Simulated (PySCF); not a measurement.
# Spinor energies of At⁵³⁺ (astatine, charge +53)

Start: [Ar] 3d10 4s2 4p2; 4p1/2 filled at m_j = -1/2, +1/2. Calculated with PySCF 2.14 in an uncontracted even-tempered set (16 s from 8.3 bohr⁻², ratio 2.8; 13 p from 11 bohr⁻², ratio 2.8; 8 d from 19 bohr⁻², ratio 2.8; 4 f from 45 bohr⁻², ratio 3): generalised Hartree-Fock with the X2C-1e Hamiltonian and a Gaussian nucleus; one run each with spin-orbit coupling (SO) switched off, then screened by Boettger's factors.

| spinor shell | electrons | ε, spin-free (eV) | ε, screened SO (eV) | weight of nominal j (screened SO) | rms radius, screened SO (bohr) |
| --- | --- | --- | --- | --- | --- |
| 1s1/2 | 2 | -99275.4 | -99219.0 | 1.000 | 0.0172 |
| 2s1/2 | 2 | -20562.8 | -20541.7 | 1.000 | 0.0693 |
| 2p1/2 | 2 | -17958.5 | -19854.3 | 1.000 | 0.0584 |
| 2p3/2 | 4 | -17958.5 | -17236.3 | 1.000 | 0.0671 |
| 3s1/2 | 2 | -7163.5 | -7153.7 | 1.000 | 0.175 |
| 3p1/2 | 2 | -6406.4 | -6855.2 | 1.000 | 0.166 |
| 3p3/2 | 4 | -6406.4 | -6226.4 | 1.000 | 0.182 |
| 3d3/2 | 4 | -5686.6 | -5759.9 | 1.000 | 0.158 |
| 3d5/2 | 6 | -5686.6 | -5626.7 | 1.000 | 0.162 |
| 4s1/2 | 2 | -3420.2 | -3416.8 | 1.000 | 0.364 |
| 4p1/2 | 2 | -3167.9 | -3304.9 | 1.000 | 0.351 |

```json
{"quantity": "E (hartree)", "spin-free": "-20684.53948", "screened SO": "-20741.38542"}
{"quantity": "M_J", "spin-free": "0", "screened SO": "0"}
{"quantity": "⟨J²⟩", "spin-free": "2.001", "screened SO": "0.000"}
{"quantity": "⟨L²⟩", "spin-free": "2.000", "screened SO": "1.410"}
{"quantity": "⟨S²⟩", "spin-free": "2.000", "screened SO": "1.410"}
```

Breit and QED terms are absent; they matter most for the inner s and p1/2 levels.

Densities and radii are taken from the X2C orbitals without a picture-change correction, which distorts them close to the nucleus.

Without spin-orbit coupling the j labels of p, d and f shells carry no meaning; the spin-free column gives the mean over the occupied spinors of each nl shell.

Cost: of two timed runs behind this, the shorter needed 5.7 s of wall time and the longer 11 s, on one thread of Arm Neoverse V2. The hosts were shared with other jobs, which can slow a run. Work shared with other runs, such as the integrals, isn't counted.
